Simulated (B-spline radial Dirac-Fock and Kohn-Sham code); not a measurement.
## Scattering functions of Pu⁸⁰⁺

System: the Pu⁸⁰⁺ ion in the configuration 1s2 2s2 2p6 3s2 3p2.

Level of theory: Dirac-Fock densities; a radial B-spline solver. f₀ is the Fourier transform of the spherical electron density, S the Waller-Hartree incoherent function, and s = sin θ/λ. The electron scattering factor follows from the Mott-Bethe formula f_e = 0.023934 Å⁻¹·(Z − f₀)/s².

| s (Å⁻¹) | f₀ | S | f_e (Å) |
| --- | --- | --- | --- |
| 0 | 14.000 | 0.000 | – |
| 0.05 | 13.998 | 0.003 | 765.907 |
| 0.06 | 13.997 | 0.004 | 531.886 |
| 0.07 | 13.996 | 0.005 | 390.778 |
| 0.09 | 13.993 | 0.009 | 236.404 |
| 0.1 | 13.992 | 0.011 | 191.491 |
| 0.12 | 13.988 | 0.015 | 132.986 |
| 0.15 | 13.982 | 0.024 | 85.118 |
| 0.18 | 13.974 | 0.035 | 59.115 |
| 0.21 | 13.965 | 0.047 | 43.437 |
| 0.25 | 13.950 | 0.067 | 30.655 |
| 0.3 | 13.928 | 0.096 | 21.294 |
| 0.36 | 13.897 | 0.138 | 14.793 |
| 0.44 | 13.846 | 0.205 | 9.909 |
| 0.52 | 13.786 | 0.284 | 7.100 |
| 0.63 | 13.688 | 0.412 | 4.843 |
| 0.75 | 13.562 | 0.574 | 3.423 |
| 0.9 | 13.377 | 0.809 | 2.382 |
| 1.08 | 13.121 | 1.127 | 1.660 |
| 1.29 | 12.778 | 1.539 | 1.168 |
| 1.54 | 12.322 | 2.065 | 0.824 |
| 1.85 | 11.706 | 2.738 | 0.575 |
| 2.22 | 10.932 | 3.522 | 0.403 |

f₀ starts at the number of electrons, 14. The sum of ⟨r²⟩ over the electrons is 0.1091 bohr². For an ion f_e diverges as s goes to zero, because of the net charge.

Values without a named source are computed, but for edge energies of neutral atoms, which are taken from tables.
